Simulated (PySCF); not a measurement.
Job file and geometry (Å, from GFN2-xTB) of an NMR shielding run on SMILES C=C[C@@H]1OBS[C@H]1OC, C$_{5}$H$_{9}$BO$_{2}$S, GIAO PBE0/pcSseg-1 NMR shielding, non-relativistic, gas phase (PySCF); density fitting, a coarse starting grid and PySCF grid level 2 are the driver's defaults:

```
$ OMP_NUM_THREADS=1 python probes_run.py task.json out

{"job": {"kind": "nmr", "xc": "PBE0", "basis": "pcSseg-1"}, "charge": 0, "multiplicity": 1}
C      2.005809    -2.076401     0.026950
C      1.731133    -0.832181     0.366936
C      0.862952     0.086713    -0.443004
O      1.495773     1.340375    -0.585485
B      0.936994     2.384156     0.016111
S     -0.583731     1.989686     0.886026
C     -0.522803     0.255543     0.226168
O     -1.501657     0.020049    -0.722574
C     -2.811058    -0.049157    -0.201916
H      1.622304    -2.512707    -0.880492
H      2.618390    -2.709587     0.645031
H      2.120459    -0.392495     1.275707
H      0.692316    -0.319958    -1.447459
H      1.415353     3.441624    -0.024422
H     -0.643889    -0.411379     1.092538
H     -3.080250     0.889006     0.292487
H     -2.899444    -0.871806     0.516350
H     -3.467410    -0.225164    -1.050609
```

Q: What does the program print?

A: 
```
coarse grid: 15896 points
cycle   1  E = -768.6506196713  dE =  1.397e+00  |g| = 7.657e-01  |ddm| = 3.829e+00
cycle   2  E = -768.5043831966  dE =  1.462e-01  |g| = 1.187e+00  |ddm| = 1.463e+00
cycle   3  E = -768.7583089117  dE = -2.539e-01  |g| = 1.179e-01  |ddm| = 9.923e-01
cycle   4  E = -768.7610539402  dE = -2.745e-03  |g| = 4.525e-02  |ddm| = 1.462e-01
cycle   5  E = -768.7614695694  dE = -4.156e-04  |g| = 1.461e-02  |ddm| = 4.895e-02
cycle   6  E = -768.7615120003  dE = -4.243e-05  |g| = 4.484e-03  |ddm| = 1.652e-02
cycle   7  E = -768.7615158817  dE = -3.881e-06  |g| = 1.327e-03  |ddm| = 4.237e-03
final grid: 149760 points
cycle   8  E = -768.8385363742  dE = -4.009e-05  |g| = 1.410e-02  |ddm| = 3.358e-02
cycle   9  E = -768.8384983543  dE =  3.802e-05  |g| = 2.028e-02  |ddm| = 2.333e-02
cycle  10  E = -768.8385745224  dE = -7.617e-05  |g| = 1.982e-03  |ddm| = 1.433e-02
cycle  11  E = -768.8385754342  dE = -9.118e-07  |g| = 2.365e-04  |ddm| = 1.944e-03
cycle  12  E = -768.8385754468  dE = -1.258e-08  |g| = 1.109e-04  |ddm| = 3.411e-04
cycle  13  E = -768.8385754495  dE = -2.668e-09  |g| = 3.364e-05  |ddm| = 1.055e-04
cycle  14  E = -768.8385754497  dE = -2.549e-10  |g| = 9.822e-06  |ddm| = 3.941e-05
converged SCF energy = -768.8385754497

GIAO shielding tensors (ppm)
atom      isotropic    diamagn.    paramagn.     s11        s22        s33       span
  0 C       63.490     253.717    -190.227    -48.345     74.472    164.344    212.688
  1 C       39.201     257.335    -218.134    -81.960     50.785    148.777    230.738
  2 C       89.193     245.742    -156.548     61.256     91.659    114.665     53.409
  3 O      122.188     393.466    -271.278    -29.037    162.979    232.623    261.661
  4 B       58.252     197.763    -139.512     23.797     60.495     90.463     66.665
  5 S      440.510    1059.763    -619.253    243.407    481.083    597.039    353.632
  6 C       83.708     252.058    -168.350     47.409     87.492    116.222     68.813
  7 O      262.819     399.580    -136.761    227.806    245.680    314.972     87.166
  8 C      128.089     245.272    -117.182     95.538    105.773    182.958     87.420
  9 H       26.100      31.517      -5.417     22.339     25.330     30.630      8.291
 10 H       26.231      28.272      -2.040     23.426     25.247     30.021      6.594
 11 H       25.661      31.675      -6.013     22.604     24.324     30.057      7.453
 12 H       26.536      32.893      -6.357     24.114     26.407     29.086      4.972
 13 H       26.397      29.130      -2.733     24.240     24.726     30.223      5.982
 14 H       26.648      34.445      -7.797     23.779     26.026     30.141      6.362
 15 H       27.988      29.726      -1.738     23.114     27.285     33.565     10.451
 16 H       28.697      29.940      -1.242     24.693     26.285     35.114     10.421
 17 H       27.966      28.679      -0.713     23.782     25.435     34.682     10.900
```

Size and cost of the density-fitted run: 205 basis functions, 87 s wall time on 1 thread of an Arm Neoverse N1, shared host; peak memory 0.92 GiB.
